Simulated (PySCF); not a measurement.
C2H6AlIO.
Geometry (PBE0-D3(BJ)/def2-SVP, Å), atoms numbered from 1 in this order:
```
atom  x, y, z in Å
C1    -1.627    0.128   -0.562
C2    -0.488   -0.562    0.157
O3     0.506    0.357    0.514
Al4    2.144    0.631    0.206
I5     3.340   -0.965   -1.258
H6    -1.273    0.595   -1.494
H7    -2.061    0.917    0.071
H8    -2.421   -0.591   -0.816
H9    -0.071   -1.366   -0.481
H10   -0.863   -1.048    1.075
H11    2.851    1.875    0.849
```

The calculation used PBE0-D3(BJ)/def2-SVP geometry optimisation, gas phase, def2 core potentials past Kr (PySCF).

Masses are those of the commonest isotopes; rigid-rotor values at the optimised geometry. The values belong to one conformer with, in the numbering `[CH3:1][CH2:2][O:3][AlH:4][I:5]`, C1–C2–O3–Al4 -119°, C2–O3–Al4–I5 -1°.

**Question.** What are A, B and C (GHz)?

**Answer.** Ia = 103.38, Ib = 637.08, Ic = 713.64 u·Å²; 505379 MHz·u·Å²/I gives 4889, 793.3 and 708.2 MHz, that is A = 4.8887, B = 0.7933, C = 0.7082 GHz.

**Question.** Classify the top.

**Answer.** A near-prolate asymmetric top: κ = (2 × 793.3 − 4889 − 708.2)/(4889 − 708.2) = -0.96.

**Question.** What does the inertial defect say?

**Answer.** Not planar: Δ = Ic − Ia − Ib = -26.82 u·Å². For a rigid frame Δ = −2 Σ m c², so Σ m c² = 13.41 u·Å² lies off the ab plane: 5.66 from hydrogen and 7.75 from heavier atoms. The atom farthest from that plane is 1.53 Å away.

**Question.** Give the other two planar moments, Paa and Pbb, and the rms extents of the mass along the axes.

**Answer.** Paa = Σ m a² = (Ib + Ic − Ia)/2 = 623.67 and Pbb = Σ m b² = (Ia + Ic − Ib)/2 = 89.97 u·Å². With the mass M = 199.93 u, the rms extents √(P/M) along a, b and c are 1.77, 0.67, 0.26 Å.

**Question.** Where do the levels up to J = 5 lie, in MHz?

**Answer.** Above 0(0,0):
J = 1: 1(0,1) 1501, 1(1,1) 5597, 1(1,0) 5682
J = 2: 2(0,2) 4503, 2(1,2) 8515, 2(1,1) 8770, 2(2,1) 21056, 2(2,0) 21057
J = 3: 3(0,3) 9002, 3(1,3) 12890, 3(1,2) 13401, 3(2,2) 25560, 3(2,1) 25567, 3(3,1) 46251, 3(3,0) 46251
J = 4: 4(0,4) 14995, 4(1,4) 18723, 4(1,3) 19574, 4(2,3) 31565, 4(2,2) 31585, 4(3,2) 52259, 4(3,1) 52259, 4(4,1) 81223, 4(4,0) 81223
J = 5: 5(0,5) 22476, 5(1,5) 26012, 5(1,4) 27288, 5(2,4) 39069, 5(2,3) 39115, 5(3,3) 59771, 5(3,2) 59771, 5(4,2) 88733, 5(4,1) 88733, 5(5,1) 125972, 5(5,0) 125972

**Question.** Which types of transition are allowed, and where do some lines up to J = 2 fall?

**Answer.** The dipole components are |μa| = 1.09 D, |μb| = 0.29 D, |μc| = 0.13 D. The squared components, which scale the intensities, stand as 1.00 : 0.07 : 0.01 (a : b : c). Some lines, for components of 0.1 D or more:

```csv
type,branch,"J(Ka,Kc)",MHz,lower level (cm⁻¹)
a,R,"2(0,2) ← 1(0,1)",3002,0.050
c,Q,"2(1,2) ← 2(0,2)",4012,0.150
c,Q,"1(1,1) ← 1(0,1)",4095,0.050
b,Q,"1(1,0) ← 1(0,1)",4181,0.050
b,Q,"2(1,1) ← 2(0,2)",4267,0.150
c,R,"1(1,0) ← 0(0,0)",5682,0.000
c,R,"2(1,1) ← 1(0,1)",7268,0.050
b,Q,"2(2,0) ← 2(1,1)",12288,0.293
b,R,"2(2,1) ← 1(1,0)",15374,0.190
c,R,"2(2,0) ← 1(1,0)",15376,0.190
c,R,"2(2,1) ← 1(1,1)",15459,0.187
```

**Question.** Estimate the classical rotational partition function at 10 K, 200 K and 500 K.

**Answer.** Point group C1, symmetry number σ = 1; q = (√π/σ)·√((kT/h)³/(ABC)), k/h = 20836.6 MHz/K: 3220 at 10 K, 288000 at 200 K, 1140000 at 500 K.

PBE0-D3(BJ)/def2-SVP frequencies: not computed here. Constants of a rigid frame at the computed geometry: no zero-point averaging, no centrifugal distortion. A rigid rotor knows nothing of internal rotation, which can split or shift real lines. Quadrupole hyperfine structure (27Al, 127I) is left out.

The PBE0-D3(BJ)/def2-SVP geometry optimisation behind this (11 atoms in its input) took 2.1 min of wall time on one thread of Arm Neoverse V1, with a peak memory of 0.5 GiB. The host was shared with other jobs, which can slow a run.
